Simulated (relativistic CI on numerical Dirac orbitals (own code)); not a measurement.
**Electric-dipole transitions in At³⁵⁺**

These numbers are calculated, not measured: Dirac-Coulomb-Breit CI, KLI orbitals optimised for each configuration, model QED, unscaled Slater integrals (own radial code, finite nucleus).

CI space (outside the closed core [Ar] 3d10): 4s²4p⁶4d¹⁰4f⁴, 4s²4p⁶4d⁹4f⁵, 4s²4p⁶4d¹⁰4f³5s, 4s²4p⁶4d¹⁰4f³5p, 4s²4p⁵4d¹⁰4f⁵, 4s²4p⁶4d¹⁰4f²5s², 4s²4p⁶4d¹⁰4f²5s5p, 4s²4p⁶4d¹⁰4f³5d, 4s4p⁶4d¹⁰4f⁵, 4s²4p⁶4d¹⁰4f²5p², 4s²4p⁶4d⁹4f⁴5s, 4s²4p⁶4d¹⁰4f²5s5d, 4s²4p⁶4d⁹4f³5s², 4s²4p⁶4d¹⁰4f³5f, 4s²4p⁶4d¹⁰4f²5p5d, 4s²4p⁶4d¹⁰4f³5g, 4s²4p⁶4d¹⁰4f³6s, 4s²4p⁶4d¹⁰4f²5d², 4s²4p⁶4d¹⁰4f³6d, 4p⁶4d¹⁰4f⁴5s². Levels of other configurations are missing.

```csv
λ vac (nm),Lower,Upper,A (s⁻¹),log gf,S velocity/length
4.2931,4s²4p⁶4d¹⁰4f⁴ ⁵I4 [1],4s²4p⁶4d⁹4f⁵ ⁵G°4 [398],1.67e+10,-1.38,0.70
4.2968,4s²4p⁶4d¹⁰4f⁴ ⁵I4 [1],4s²4p⁶4d⁹4f⁵ ³F°4 [394],1.42e+10,-1.45,0.70
4.3063,4s²4p⁶4d¹⁰4f⁴ ⁵I4 [1],4s²4p⁶4d⁹4f⁵ ³F°4 [381],1.02e+10,-1.59,0.67
4.3250,4s²4p⁶4d¹⁰4f⁴ ⁵I4 [1],4s²4p⁶4d⁹4f⁵ ³H°4 [363],1.03e+10,-1.58,0.59
4.3682,4s²4p⁶4d¹⁰4f⁴ ⁵I4 [1],4s²4p⁶4d⁹4f⁵ ³G°3 [308],7.24e+10,-0.84,0.64
4.3746,4s²4p⁶4d¹⁰4f⁴ ⁵I4 [1],4s²4p⁶4d⁹4f⁵ ⁵G°3 [302],4.16e+10,-1.08,0.64
4.3791,4s²4p⁶4d¹⁰4f⁴ ⁵I5 [3],4s²4p⁶4d⁹4f⁵ ⁵G°4 [398],5.43e+10,-0.85,0.65
4.3830,4s²4p⁶4d¹⁰4f⁴ ⁵I5 [3],4s²4p⁶4d⁹4f⁵ ³F°4 [394],5.48e+10,-0.85,0.65
4.3981,4s²4p⁶4d¹⁰4f⁴ ⁵I4 [1],4s²4p⁶4d⁹4f⁵ ⁵F°3 [276],1.26e+10,-1.59,0.62
4.3996,4s²4p⁶4d¹⁰4f⁴ ³F2 [2],4s²4p⁶4d⁹4f⁵ ³F°2 [374],8.26e+10,-0.92,0.70
4.4091,4s²4p⁶4d¹⁰4f⁴ ³F2 [2],4s²4p⁶4d⁹4f⁵ ⁵G°2 [366],5.74e+10,-1.08,0.68
4.4098,4s²4p⁶4d¹⁰4f⁴ ⁵I5 [3],4s²4p⁶4d⁹4f⁵ ⁷F°6 [365],1.33e+10,-1.30,0.67
4.4251,4s²4p⁶4d¹⁰4f⁴ ⁵I5 [3],4s²4p⁶4d⁹4f⁵ ⁵I°4 [350],1.07e+10,-1.55,0.59
4.4405,4s²4p⁶4d¹⁰4f⁴ ⁵I6 [4],4s²4p⁶4d⁹4f⁵ ⁵H°7 [387],1.14e+10,-1.30,0.68
4.4633,4s²4p⁶4d¹⁰4f⁴ ³F2 [2],4s²4p⁶4d⁹4f⁵ ⁵G°3 [302],1.13e+10,-1.63,0.71
4.4725,4s²4p⁶4d¹⁰4f⁴ ³K7 [7],4s²4p⁶4d⁹4f⁵ ³K°8 [378],8.65e+09,-1.36,0.66
4.4839,4s²4p⁶4d¹⁰4f⁴ ⁵I6 [4],4s²4p⁶4d⁹4f⁵ ⁵K°7 [342],6.74e+09,-1.52,0.67
4.4917,4s²4p⁶4d¹⁰4f⁴ ³K7 [7],4s²4p⁶4d⁹4f⁵ ⁵I°8 [362],9.89e+09,-1.29,0.67
4.4969,4s²4p⁶4d¹⁰4f⁴ ³K8 [9],4s²4p⁶4d⁹4f⁵ ³M°9 [373],2.91e+10,-0.78,0.67
4.5400,4s²4p⁶4d¹⁰4f⁴ ⁵I6 [4],4s²4p⁶4d⁹4f⁵ ⁵H°7 [279],8.64e+09,-1.40,0.65
```

Terms are leading LS components. Brackets give the number of a level in order of energy, since labels repeat. The list gives strong lines, with weight on those to low levels, among the lowest 400 of 9891 levels, so that lines to higher ones, which can be the strongest, are missing. Levels whose partners in the same complex of configurations lie outside the list can be far off, and so can their lines. Rates are taken at the computed energies, electric ones in the length gauge. A velocity-to-length ratio far from 1 marks an uncertain rate.

At this charge energies of transitions that change n are usually good to better than 1 %, and those within a shell (Δn = 0) to a few per cent. Terms inside the open d or f shell come out 10 to 20 % too wide with unscaled integrals.

LS names give the leading component of a level, which can be under half, so a name can repeat, a term be missing and a line seem to break the LS rules.

Timing: the calculation behind this took 13 s on one thread (processor not recorded).
